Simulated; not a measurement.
Valence configurations of Es (all share [Rn]). Calculated with a radial shooting solver on a logarithmic mesh with Libxc functionals: non-relativistic Kohn-Sham, PBE, spin-polarised, spherical densities, point nucleus; open shells are filled with parallel spins first (spin-orbit coupling, left out, can overturn this in heavy ions); relativity is left out, which matters for an element this heavy. Energies are relative to 5f11 7s2; eigenvalues in eV for spin up.

valence              E (eV)  moment (Bohr magnetons)    e(5f)   e(6d)   e(7p)   e(7s)
5f12 7s1             -6.059                        3   -6.405       -       -  -2.380
5f11 7s2              0.000                        3  -13.947       -       -  -3.356
5f11 6d0.5 7s1.5      0.390                        4  -12.975  -2.040       -  -3.222
5f11 7s1 7p1          1.531                        5  -14.877       -  -2.081  -4.199
5f11 6d2              2.160                        5  -10.931  -1.081       -       -
5f10.5 6d0.5 7s2      5.251                        4  -16.723  -3.176       -  -3.607
5f10 6d1 7s2         11.312                        5  -19.430  -3.862       -  -3.803
5f9 6d2 7s2          25.815                        7  -24.791  -5.157       -  -4.103
5f9 6d2 7s1.5 7p0.5  26.638                        8  -25.232  -5.603  -1.977  -4.534
5f8 6d3 7s2          43.484                        9  -30.169  -6.388       -  -4.329

NIST lists [Rn] 5f11 7s2 as the ground configuration; this level of theory puts 5f12 7s1 lower, by 6.059 eV. The energies are those of spherical high-spin densities, not of single terms. Relativity is left out, which favours d and f over s occupation in heavy atoms.

Run times: 10 timed runs behind this took 0.35 to 0.43 s of wall time each (median 0.4 s), on one thread (processor not recorded).
